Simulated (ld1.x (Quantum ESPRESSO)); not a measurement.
## Pseudopotential generation for Er: TM, PBE, scalar-relativistic.

The input file (ld1.x (Quantum ESPRESSO) 7.5):

```
&input
   title='Er', zed=68., rel=1, dft='PBE', iswitch=3,
   config='[Xe] 4f12 5d0 6s1.75 6p0',
   nld=4, rlderiv=2.75, eminld=-6.0, emaxld=5.0, deld=0.02
 /
 &inputp
   pseudotype=2, tm=.true., lloc=-2, rcloc=1.60,
   nlcc=.true., new_core_ps=.true.,
   file_pseudopw='Er.UPF', file_wfcaegen='ae.wfc', file_wfcncgen='nc.wfc', file_beta='beta', file_chi='chi'
 /
4
5S  1  0   2.00   0.00  1.65  1.65  0.0
5P  2  1   6.00   0.00  1.65  1.65  0.0
5D  3  2   0.00   0.00  2.55  2.55  0.0
4F  4  3  12.00   0.00  1.20  1.20  0.0
 &test
   configts(1)='4f12 5s2 5p6 5d0 6s1.75 6p0'
 /
```

Command:

```bash
ld1.x < Er.in > Er.out
```

The program printed (shortened: banner, matrices, multipoles, cross overlaps and the repeated all-electron block are left out):

```
Program LD1 v.7.5
     --------------------------- All-electron run ----------------------------

     Er
     scalar relativistic calculation

     atomic number is 68.00
     dft =PBE   lsd =0 sic =0 latt =0  beta=0.20 tr2=1.0E-14
     Exchange-correlation= PBE
                           (   1   4   3   4   0   0   0)
     mesh =1267 r(mesh) = 100.03222 a.u. xmin = -7.00 dx = 0.01250
     1 Ry =  13.60569312 eV, c = 137.03599908

     n l     nl                  e(Ry)          e(Ha)          e(eV)
     1 0     1S 1( 2.00)     -4217.2513     -2108.6256    -57378.6269
     2 0     2S 1( 2.00)      -708.5673      -354.2837     -9640.5496
     2 1     2P 1( 6.00)      -626.6536      -313.3268     -8526.0567
     3 0     3S 1( 2.00)      -158.8484       -79.4242     -2161.2432
     3 1     3P 1( 6.00)      -133.9357       -66.9678     -1822.2879
     4 0     4S 1( 2.00)       -31.4223       -15.7111      -427.5218
     4 1     4P 1( 6.00)       -23.2311       -11.6155      -316.0751
     3 2     3D 1(10.00)      -102.7763       -51.3881     -1398.3423
     5 0     5S 1( 2.00)        -3.9248        -1.9624       -53.3990
     5 1     5P 1( 6.00)        -2.0521        -1.0261       -27.9208
     4 2     4D 1(10.00)       -12.2646        -6.1323      -166.8687
     4 3     4F 1(12.00)        -0.3424        -0.1712        -4.6590
     5 2     5D 1( 0.00)        -0.1638        -0.0819        -2.2283
     6 0     6S 1( 1.75)        -0.3725        -0.1863        -5.0684
     6 1     6P 1( 0.00)        -0.1574        -0.0787        -2.1416

     final scf error:  5.5E-15 reached in  30 iterations

     Etot =  -26172.664065 Ry,  -13086.332032 Ha, -356097.235477 eV

     Ekin =   28379.512122 Ry,   14189.756061 Ha,  386122.932911 eV
     Encl =  -64230.029026 Ry,  -32115.014513 Ha, -873894.064208 eV
     Eh   =   10233.045831 Ry,    5116.522916 Ha,  139227.681291 eV
     Exc  =    -555.192992 Ry,    -277.596496 Ha,   -7553.785470 eV

     normalization and overlap integrals

     s(1S/1S) =  1.000000  <r> =   0.0204  <r2> =    0.0006  r(max) =   0.0128
     s(2S/2S) =  1.000000  <r> =   0.0865  <r2> =    0.0088  r(max) =   0.0728
     s(2P/2P) =  1.000000  <r> =   0.0767  <r2> =    0.0072  r(max) =   0.0596
     s(3S/3S) =  1.000000  <r> =   0.2253  <r2> =    0.0580  r(max) =   0.2081
     s(3P/3P) =  1.000000  <r> =   0.2245  <r2> =    0.0584  r(max) =   0.2030
     s(4S/4S) =  1.000000  <r> =   0.5081  <r2> =    0.2915  r(max) =   0.4750
     s(4P/4P) =  1.000000  <r> =   0.5391  <r2> =    0.3307  r(max) =   0.4931
     s(3D/3D) =  1.000000  <r> =   0.2038  <r2> =    0.0487  r(max) =   0.1662
     s(5S/5S) =  1.000000  <r> =   1.2532  <r2> =    1.7706  r(max) =   1.1113
     s(5P/5P) =  1.000000  <r> =   1.4964  <r2> =    2.5575  r(max) =   1.2751
     s(4D/4D) =  1.000000  <r> =   0.5838  <r2> =    0.3958  r(max) =   0.5120
     s(4F/4F) =  1.000000  <r> =   0.8313  <r2> =    0.9701  r(max) =   0.5120
     s(5D/5D) =  1.000000  <r> =   3.3225  <r2> =   14.0993  r(max) =   2.0761
     s(6S/6S) =  1.000000  <r> =   3.9061  <r2> =   17.3543  r(max) =   3.2969
     s(6P/6P) =  1.000000  <r> =   5.4800  <r2> =   34.4165  r(max) =   4.5064

     ------------------------ End of All-electron run ------------------------

     --------------------- Generating NC pseudopotential ---------------------

      Generating local potential from pseudized AE potential:
      Matching radius rcloc =   1.6000
      Enforcing V''(0)=0 (lloc=-2)

      Local pseudo, rcloc= 1.617 Estimated cut-off energy=    12.17 Ry

      Computing core charge for nlcc:

       r > 0.67 : true rho core
      Core charge pseudized with two Bessel functions
      Integrated core pseudo-charge :  28.99

      Wfc   5S  rcut= 1.658  Using Troullier-Martins method

      Wfc   5P  rcut= 1.658  Using Troullier-Martins method

      Wfc   5D  rcut= 2.536  Using Troullier-Martins method

      Wfc   4F  rcut= 1.198  Using Troullier-Martins method

     ------------------- End of pseudopotential generation -------------------

     Computing logarithmic derivative in   2.75044
     Computing logarithmic derivative in   2.75044
     Computing the partial wave expansion
     R is outside the sphere for l=    0 j= 0.00
     R is outside the sphere for l=    1 j= 0.00
     R is outside the sphere for l=    2 j= 0.00
     R is outside the sphere for l=    3 j= 0.00

     ---------------------- Testing the pseudopotential ----------------------

     Er
     scalar relativistic calculation

     atomic number is 68.00   valence charge is 22.00
     dft =PBE   lsd =0 sic =0 latt =0  beta=0.20 tr2=1.0E-14
     mesh =1267 r(mesh) = 100.03222 xmin = -7.00 dx = 0.01250

     n l     nl             e AE (Ry)        e PS (Ry)    De AE-PS (Ry)
     4 3     4F   1(12.00)       -0.34243       -0.34242       -0.00001
     1 0     5S   1( 2.00)       -3.92476       -3.92476        0.00001
     2 1     5P   1( 6.00)       -2.05214       -2.05216        0.00001
     3 2     5D   1( 0.00)       -0.16378       -0.16378       -0.00000
     2 0     6S   1( 1.75)       -0.37252       -0.36702       -0.00549  !
     3 1     6P   1( 0.00)       -0.15741       -0.15719       -0.00022

     eps = 2.8E-15  iter = 17

     Etot =  -26172.664065 Ry,  -13086.332032 Ha, -356097.235477 eV
     Etotps =  -491.290371 Ry,    -245.645185 Ha,   -6684.346020 eV

     Ekin =     428.443544 Ry,     214.221772 Ha,    5829.271380 eV
     Encl =    -796.943328 Ry,    -398.471664 Ha,  -10842.966358 eV
     Ehrt =     359.410256 Ry,     179.705128 Ha,    4890.025643 eV
     Ecxc =    -166.896657 Ry,     -83.448328 Ha,   -2270.744694 eV
     (Ecc =    -113.141421 Ry,     -56.570710 Ha,   -1539.367447 eV)
     Epseu=    -315.304186 Ry,    -157.652093 Ha,   -4289.931990 eV

     ---------------------- End of pseudopotential test ----------------------
```

ld1.x takes every shell without a wave as core, so the model core holds the 6s electrons as well and exchange and correlation see them twice. This cancels in the reference configuration, but the file is broken for other ones, and its errors say nothing about a proper core correction.

Generation and configuration tests took about 2.1 s on one core of a shared server CPU.
